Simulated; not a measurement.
Cost and result up the ladder for C₆H₁₀MnO₆ (relaxed from a model of cis-Mn(H2O)2(malonaldehydate)2, whose bonding it doesn't keep) (23 atoms). Total charge 0; sextet. Geometry: r2SCAN-D4/def2-SVP.

```xyz
23

Mn    0.175   -0.481   -0.301
O    -2.770    0.683    0.459
H    -2.369    1.116   -0.325
H    -2.070    0.843    1.122
O    -1.706   -1.531   -0.386
H    -2.312   -0.797   -0.042
H    -1.771   -2.257    0.250
O    -0.184    0.498    1.534
C     0.282    0.174    2.673
C     1.025   -0.971    2.985
C     1.325   -1.992    2.058
O     1.018   -2.022    0.837
H     0.067    0.873    3.510
H     1.358   -1.101    4.018
H     1.884   -2.871    2.454
O    -0.812    1.091   -1.368
C    -0.368    1.721   -2.376
C     0.867    1.526   -3.008
C     1.814    0.566   -2.600
O     1.711   -0.242   -1.636
H    -1.027    2.509   -2.799
H     1.108    2.153   -3.870
H     2.755    0.513   -3.191
```

The program on 8 threads of Arm Neoverse V1 on a shared host. Times are rough, and most runs start from the orbitals of an earlier one. PBE0-D4/def2-TZVP serves as the yardstick here, not as an exact answer. Differences are given only for rows in sets of like size (and for xTB, whose basis is part of the method), since another set adds its own error. Binding counts from free atoms at the same level (Mn sextet, O triplet, H doublet, C triplet; other spins of the atoms weren't run), without zero-point energy or a counterpoise term.

The 6-31G sets use Cartesian d functions. B3LYP takes the VWN-RPA correlation. Correlated methods freeze 17 core orbitals; core or outer-core shells of Mn are correlated, in sets that lack core-valence functions. In the sextet geometry the species has come apart into loosely held pieces.

Correlated methods converge slowly with the basis.

| level | functions | wall time |
| --- | --- | --- |
| HF/6-31G | 157 | 3.7 s |
| B3LYP-D4/6-31G | 157 | 6 s |
| PBE-D4/def2-SVP | 249 | 6.5 s |
| PBE0-D4/def2-SVP | 249 | 9 s |
| PBE-D4/def2-TZVP (with forces) | 477 | 15 s |
| r2SCAN-D4/def2-TZVP | 477 | 27 s |
| PBE0-D4/def2-TZVP | 477 | 45 s |
| MP2/def2-TZVP | 477 | 61 s |

(1) Estimate what each level gives for the binding energy per atom (eV).

Results:

(1) 
| level | binding energy per atom (eV) | difference from PBE0-D4/def2-TZVP (eV) |
| --- | --- | --- |
| HF/6-31G | 2.79 | – |
| B3LYP-D4/6-31G | 4.27 | – |
| PBE-D4/def2-SVP | 4.70 | – |
| PBE0-D4/def2-SVP | 4.53 | – |
| PBE-D4/def2-TZVP (with forces) | 4.61 | 0.16 |
| r2SCAN-D4/def2-TZVP | 4.48 | 0.03 |
| PBE0-D4/def2-TZVP | 4.45 | 0.00 |
| MP2/def2-TZVP | 4.40 | -0.05 |
